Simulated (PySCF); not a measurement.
Isomers C7H9P:

A. SMILES C=Cc1c[pH]cc1C
B. `InChI=1S/C7H9P/c1-2-6-8(5-1)7-3-4-7/h1-2,5-7H,3-4H2`
C. SMILES Cc1cpcc(C)c1
D. SMILES C=CP1C=CCC=C1
E. `C1=CC=CP1/C=C/C`

Spectrum 1. ¹H NMR (300 MHz, computed): δ 7.22 (m, 2H), 7.15 (m, 2H), 0.77 (m, 2H), 0.60 (m, 2H), 0.22 (m, 1H). ¹³C{¹H} NMR (computed): δ 147.8 (CH), 144.1 (CH), 11.6 (CH), 5.7 (CH2).

Spectrum 2. ¹H NMR (300 MHz, computed): δ 8.78 (m, 2H), 7.46 (m, 1H), 2.64 (s, 6H). ¹³C{¹H} NMR (computed): δ 161.2 (CH), 148.1 (C), 136.3 (CH), 28.3 (CH3).

Spectrum 3. ¹H NMR (300 MHz, computed): δ 7.23 (m, 2H), 6.96 (m, 2H), 6.73 (m, 1H), 5.21 (m, 1H), 2.00 (d, 3H). ¹³C{¹H} NMR (computed): δ 156.7 (CH), 148.5 (CH), 145.1 (CH), 131.6 (CH), 24.9 (CH3).

Spectrum 4. ¹H NMR (300 MHz, computed): δ 6.67 (m, 1H), 6.49 (m, 2H), 6.37 (m, 2H), 6.29 (m, 1H), 6.20 (m, 1H), 2.82 (m, 2H). ¹³C{¹H} NMR (computed): δ 148.6 (CH), 138.4 (CH2), 138.1 (CH), 136.3 (CH), 32.8 (CH2).

Spectrum 5. ¹H NMR (300 MHz, computed): δ 7.35 (m, 1H), 6.83 (m, 1H), 6.52 (m, 1H), 6.27 (m, 1H), 5.64 (m, 1H), 5.11 (m, 1H), 2.37 (s, 3H). ¹³C{¹H} NMR (computed): δ 157.6 (C), 155.8 (C), 136.0 (CH), 134.8 (CH), 134.4 (CH), 122.5 (CH2), 20.6 (CH3).

[PySCF 2.14: geometry from GFN2-xTB; σ from GIAO-PBE0/pcSseg-1; single conformer; no solvent; non-relativistic Hamiltonian; equivalent nuclei averaged]

Chemical shifts δ = σref − σ; TMS for ¹H (σref 31.72), ¹³C (σref 186.93), all at this level. Splittings of carbon signals by F and P are missing where no couplings were computed. Where no couplings were computed, multiplicities follow the n + 1 count of equivalent neighbours, and m marks all less simple cases (inequivalent or close neighbours, rings, F or P nearby). Shifts are as computed. Against solution values, carbons near 30 ppm lie about +3 ppm off and those near 130 ppm about +5 ppm. Of 1211 compounds with measured shifts, 218 miss one by over three times the rms of a fit or turn the order of signals round; such compounds aren't used in these exercises.

Which spectrum belongs to which compound?

Results:

1–B, 2–C, 3–E, 4–D, 5–A.

- Spectrum 1 (B): 4 ¹³C signals; δC 11.6 is a three-membered-ring carbon; δC 5.7 is a three-membered-ring carbon.
- Spectrum 2 (C): 4 ¹³C signals; δC 136.3 is an aromatic CH; δC 28.3 is a methyl carbon on an aromatic ring.
- Spectrum 3 (E): 5 ¹³C signals; δC 156.7 is an alkene CH; δC 131.6 is an alkene CH.
- Spectrum 4 (D): 5 ¹³C signals; δC 148.6 is an alkene CH; δC 138.4 is a terminal =CH2 carbon.
- Spectrum 5 (A): 7 ¹³C signals; δC 136.0 is an alkene CH; δC 122.5 is a terminal =CH2 carbon.

Run times: 5 timed runs behind this (PBE0/pcSseg-1 NMR shielding; inputs of 17 atoms) needed 23 s to 2 min of wall time each (median 30 s), on one thread of Arm Neoverse V2 (where recorded). Some hosts were shared, so the times are rough.
